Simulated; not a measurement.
All-electron atom: Po12+ in [Xe] 4f14 5d2 6s2 (not the ground configuration).

Calculated with a radial shooting solver on a logarithmic mesh with Libxc functionals: Dirac Kohn-Sham, PBEsol, spin-unpolarised, spherical densities, finite nucleus; open shells are shared between the two j in proportion to 2j + 1; Fermi nuclear charge, rms radius 5.5628 fm.

Energy parts (eV):
part                       energy
total                  -603751.86
kinetic                 708653.20
electron-nucleus      -1516599.13
Hartree                 214869.06
exchange-correlation    -10674.99

Orbitals (lengths in bohr, moments of r in powers of bohr; r(max) is where P^2 peaks; r(90%) holds 90 % of the orbital's charge):
\begin{tabular}{lrrrrrrr}
orbital & occ. & eigenvalue (eV) & <r^2> & r(max) & <r> & r(90%) & small-component weight \\ \hline
1s1/2 & 2 & -93235.80 & 0.0003359 & 0.009483 & 0.01555 & 0.0285 & 1.03e-01 \\
2s1/2 & 2 & -17004.73 & 0.005022 & 0.05550 & 0.06469 & 0.102 & 2.39e-02 \\
2p1/2 & 2 & -16364.62 & 0.003518 & 0.04041 & 0.05292 & 0.0887 & 2.40e-02 \\
2p3/2 & 4 & -13909.72 & 0.004695 & 0.04836 & 0.06209 & 0.101 & 2.10e-02 \\
3s1/2 & 2 & -4299.045 & 0.03250 & 0.1562 & 0.1682 & 0.248 & 8.09e-03 \\
3p1/2 & 2 & -4007.428 & 0.02944 & 0.1452 & 0.1587 & 0.239 & 8.04e-03 \\
3p3/2 & 4 & -3455.582 & 0.03572 & 0.1612 & 0.1754 & 0.262 & 7.15e-03 \\
3d3/2 & 4 & -2975.957 & 0.02713 & 0.1249 & 0.1520 & 0.236 & 7.04e-03 \\
3d5/2 & 6 & -2859.297 & 0.02883 & 0.1292 & 0.1571 & 0.243 & 6.81e-03 \\
4s1/2 & 2 & -1171.729 & 0.1543 & 0.3499 & 0.3696 & 0.530 & 2.82e-03 \\
4p1/2 & 2 & -1043.893 & 0.1558 & 0.3469 & 0.3699 & 0.537 & 2.73e-03 \\
4p3/2 & 4 & -906.4192 & 0.1859 & 0.3790 & 0.4045 & 0.586 & 2.39e-03 \\
4d3/2 & 4 & -697.8915 & 0.1907 & 0.3691 & 0.4065 & 0.604 & 2.19e-03 \\
4d5/2 & 6 & -672.1412 & 0.2007 & 0.3787 & 0.4174 & 0.620 & 2.10e-03 \\
4f5/2 & 6 & -400.4288 & 0.2097 & 0.3310 & 0.4209 & 0.662 & 1.76e-03 \\
4f7/2 & 8 & -394.3304 & 0.2153 & 0.3353 & 0.4265 & 0.670 & 1.72e-03 \\
5s1/2 & 2 & -384.6375 & 0.6831 & 0.7429 & 0.7826 & 1.10 & 8.61e-04 \\
5p1/2 & 2 & -337.3679 & 0.7491 & 0.7701 & 0.8182 & 1.16 & 7.88e-04 \\
5p3/2 & 4 & -306.0825 & 0.8766 & 0.8361 & 0.8857 & 1.25 & 6.95e-04 \\
5d3/2 & 0.8 & -234.3609 & 1.093 & 0.9140 & 0.9857 & 1.41 & 5.63e-04 \\
5d5/2 & 1.2 & -229.2981 & 1.139 & 0.9346 & 1.006 & 1.44 & 5.45e-04 \\
5f5/2 & 0 & -150.5771 & 1.788 & 1.142 & 1.255 & 1.83 & 3.59e-04 \\
5f7/2 & 0 & -149.6903 & 1.815 & 1.152 & 1.265 & 1.85 & 3.55e-04 \\
6s1/2 & 2 & -178.5650 & 2.444 & 1.463 & 1.485 & 2.06 & 3.24e-04 \\
6p1/2 & 0 & -160.4833 & 2.751 & 1.550 & 1.574 & 2.19 & 2.97e-04 \\
6p3/2 & 0 & -150.4921 & 3.103 & 1.656 & 1.672 & 2.32 & 2.73e-04 \\
7s1/2 & 0 & -103.6598 & 6.633 & 2.528 & 2.447 & 3.35 & 1.66e-04 \\
\end{tabular}

The highest occupied level is 6s1/2 at -178.57 eV. The density falls to 0.001 e/bohr^3 at r = 2.63 bohr. The electron density at the nucleus is 3.214e+06 e/bohr^3.

Time and hardware: the run behind this needed 0.23 s on one thread (processor not recorded).
